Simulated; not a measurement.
`CO[SiH](F)N=C=O` + `[CH3][SnH2][SeH]` → `O=C=N[SiH2]F` + `C[O][SnH]([CH3])[SeH]`  (redistribution)

Computed with an electronic-structure code on PBE0-D4/def2-TZVP structures; ΔE is electronic, products minus reactants. CCSD(T)/CBS adds triple-zeta CCSD(T) − MP2 to the extrapolated MP2 energy (def2 sets, frozen cores). Functionals use def2-TZVPP. B3LYP here is the variant with VWN-RPA as its local correlation; programs differ in this. def2 core potentials past Kr. For Se, Sn outer-core shells are correlated without core-valence functions, which leaves a few kJ/mol of doubt a bond. Scalar relativity is left out up to krypton. One conformer a species, not always the lowest.

`CO[SiH](F)N=C=O`:

```xyz
11

C     1.199   -0.184   -1.445
O    -0.139   -0.577   -1.214
Si   -0.888   -0.692    0.206
F    -0.295   -1.888    1.069
N    -0.638    0.724    1.113
C    -0.748    1.506    2.011
O    -0.830    2.295    2.861
H     1.437    0.742   -0.914
H     1.321   -0.018   -2.516
H     1.893   -0.966   -1.127
H    -2.311   -0.943   -0.043
```

`[CH3][SnH2][SeH]`:

Cartesian coordinates in Å:
```
C 0.028 0.047 -1.390
Sn 0.035 0.624 0.666
Se -0.929 -1.256 2.075
H -0.991 -0.189 -1.695
H 0.655 -0.834 -1.525
H 0.414 0.859 -2.008
H 1.622 0.967 1.203
H -0.999 1.949 0.963
H 0.165 -2.165 1.711
```

`O=C=N[SiH2]F`:

Cartesian coordinates in Å:
```
O 2.941 -0.142 0.608
C 1.789 -0.143 0.454
N 0.602 -0.163 0.322
Si -0.998 0.042 -0.195
F -1.010 0.909 -1.529
H -1.577 -1.281 -0.499
H -1.747 0.778 0.840
```

`C[O][SnH]([CH3])[SeH]`:

Z-matrix (Å, degrees):
```
C
O 1 1.403
H 1 1.100 2 112.4
H 1 1.094 2 108.4 3 118.9
H 1 1.098 2 112.3 3 -122.1
Sn 2 1.967 1 120.2 3 64.1
Se 6 2.535 2 108.2 1 55.1
C 6 2.120 2 103.1 1 172.8
H 6 1.712 2 107.6 1 -61.7
H 7 1.468 6 91.6 2 -98.2
H 8 1.089 6 110.2 2 176.7
H 8 1.089 6 108.9 2 -63.0
H 8 1.090 6 109.1 2 56.1
```

```json
{"level": "PBE-D4", "ΔE (kcal/mol)": "20.5", "difference from CCSD(T)/CBS": "-0.9"}
{"level": "r2SCAN-D4", "ΔE (kcal/mol)": "22.6", "difference from CCSD(T)/CBS": "1.2"}
{"level": "PBE0-D4", "ΔE (kcal/mol)": "22.8", "difference from CCSD(T)/CBS": "1.4"}
{"level": "B3LYP-D4", "ΔE (kcal/mol)": "22.2", "difference from CCSD(T)/CBS": "0.8"}
{"level": "ωB97X-V", "ΔE (kcal/mol)": "22.5", "difference from CCSD(T)/CBS": "1.1"}
{"level": "ωB97M-V", "ΔE (kcal/mol)": "23.6", "difference from CCSD(T)/CBS": "2.2"}
{"level": "B2PLYP", "ΔE (kcal/mol)": "22.3", "difference from CCSD(T)/CBS": "0.9"}
{"level": "PBE", "ΔE (kcal/mol)": "20.6", "difference from CCSD(T)/CBS": "-0.8"}
{"level": "r2SCAN", "ΔE (kcal/mol)": "22.6", "difference from CCSD(T)/CBS": "1.2"}
{"level": "PBE0", "ΔE (kcal/mol)": "22.9", "difference from CCSD(T)/CBS": "1.5"}
{"level": "B3LYP", "ΔE (kcal/mol)": "22.4", "difference from CCSD(T)/CBS": "1.0"}
{"level": "HF/def2-TZVPP", "ΔE (kcal/mol)": "26.0", "difference from CCSD(T)/CBS": "4.6"}
{"level": "MP2/def2-TZVPP", "ΔE (kcal/mol)": "22.2", "difference from CCSD(T)/CBS": "0.8"}
{"level": "SCS-MP2/def2-TZVPP", "ΔE (kcal/mol)": "22.0", "difference from CCSD(T)/CBS": "0.6"}
{"level": "CCSD/def2-TZVPP", "ΔE (kcal/mol)": "23.7", "difference from CCSD(T)/CBS": "2.3"}
{"level": "CCSD(T)/def2-TZVPP", "ΔE (kcal/mol)": "22.8", "difference from CCSD(T)/CBS": "1.4"}
{"level": "HF/def2-QZVPP", "ΔE (kcal/mol)": "25.9", "difference from CCSD(T)/CBS": "4.5"}
{"level": "MP2/def2-QZVPP", "ΔE (kcal/mol)": "21.3", "difference from CCSD(T)/CBS": "-0.1"}
{"level": "SCS-MP2/def2-QZVPP", "ΔE (kcal/mol)": "21.3", "difference from CCSD(T)/CBS": "-0.1"}
{"level": "HF/CBS(def2)", "ΔE (kcal/mol)": "25.9", "difference from CCSD(T)/CBS": "4.5"}
{"level": "MP2/CBS(def2)", "ΔE (kcal/mol)": "20.7", "difference from CCSD(T)/CBS": "-0.7"}
{"level": "CCSD/CBS(def2)", "ΔE (kcal/mol)": "22.2", "difference from CCSD(T)/CBS": "0.8"}
{"level": "CCSD(T)/CBS", "ΔE (kcal/mol)": "21.4", "difference from CCSD(T)/CBS": "0"}
```

Largest T1 diagnostic among the species: 0.015.

In def2-TZVPP, CCSD(T) changes the Hartree–Fock value by −3.2 kcal/mol (the triples alone add −0.8 kcal/mol) and MP2 changes it by −3.8 kcal/mol. From PBE to PBE0 (25 % exact exchange), in def2-TZVPP and without D4, ΔE moves by +2.3 kcal/mol.

CCSD(T)/CBS has its own doubt, a few kJ/mol and more with outer-core shells, so smaller differences from it don't rank the levels.

Wall-clock times of runs on species here (7 to 13 atoms): PBE-D4/def2-TZVPP single point (4 runs), 2.3 to 12 s each on 2 to 4 threads, plus one NVIDIA H100 GPU for 2 of the runs; r2SCAN-D4/def2-TZVPP single point (4 runs), 4.2 to 7.5 s each on 2 to 4 threads, plus one NVIDIA H100 GPU for 2 of the runs; wB97X-V/def2-TZVPP single point (4 runs), 6 to 11 s each on 2 to 4 threads, plus one NVIDIA H100 GPU for 2 of the runs; wB97M-V/def2-TZVPP single point (4 runs), 8 to 31 s each on 2 to 4 threads, plus one NVIDIA H100 GPU for 2 of the runs; CCSD(T)/def2-TZVPP single point (4 runs), 12 to 94 s each on 2 to 4 threads, plus one NVIDIA H100 GPU for 2 of the runs; PBE0-D4/def2-TZVP vibrational analysis (3 runs), 68 s to 2.1 min each on 2 to 4 threads, plus one NVIDIA H100 GPU for one of the runs. The processor was AMD EPYC 7R13 (where recorded). Some hosts and some GPUs were shared, and the program was a development build.
